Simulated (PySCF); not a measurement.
Two-component Hartree-Fock for Cm(87+) (curium, charge +87)

Start: [He] 2s2 2p5; 2p1/2 filled at m_j = -1/2, +1/2; 2p3/2 filled at m_j = -1/2, +1/2, +3/2. Calculated with PySCF 2.14 in an even-tempered Gaussian basis (16 s from 88 bohr⁻², ratio 2.4; 14 p from 110 bohr⁻², ratio 2.4; 5 d from 380 bohr⁻², ratio 2.6; 4 f from 570 bohr⁻², ratio 2.6): generalised Hartree-Fock with the X2C-1e Hamiltonian and a Gaussian nucleus; one run each with spin-orbit coupling (SO) switched off, then screened by Boettger's factors.

| spinor shell | electrons | ε, spin-free (eV) | ε, screened SO (eV) | weight of nominal j (screened SO) | rms radius, screened SO (bohr) |
| --- | --- | --- | --- | --- | --- |
| 1s1/2 | 2 | -139030.3 | -138917.9 | 1.000 | 0.0143 |
| 2s1/2 | 2 | -33850.6 | -33819.0 | 1.000 | 0.0569 |
| 2p1/2 | 2 | -29498.8 | -33155.7 | 1.000 | 0.0473 |
| 2p3/2 | 3 | -29498.8 | -28238.5 | 1.000 | 0.0568 |

```json
{"quantity": "E (hartree)", "spin-free": "-18919.59748", "screened SO": "-19053.68666"}
{"quantity": "M_J", "spin-free": "3/2", "screened SO": "3/2"}
{"quantity": "⟨J²⟩", "spin-free": "3.750", "screened SO": "3.750"}
{"quantity": "⟨L²⟩", "spin-free": "2.000", "screened SO": "2.089"}
{"quantity": "⟨S²⟩", "spin-free": "0.750", "screened SO": "0.839"}
```

Each row is a mean over spinors that exchange with the open shell spreads, by up to 91.732 eV (2s1/2).

Breit and QED terms are absent; they matter most for the inner s and p1/2 levels.

Densities and radii are taken from the X2C orbitals without a picture-change correction, which distorts them close to the nucleus.

Without spin-orbit coupling the j labels of p, d and f shells carry no meaning; the spin-free column gives the mean over the occupied spinors of each nl shell.

Run times: two timed runs behind this took 2.4 s of wall time each, on one thread of Intel Xeon 6975P-C. The hosts were shared with other jobs, which can slow a run. Work shared with other runs, such as the integrals, isn't counted.
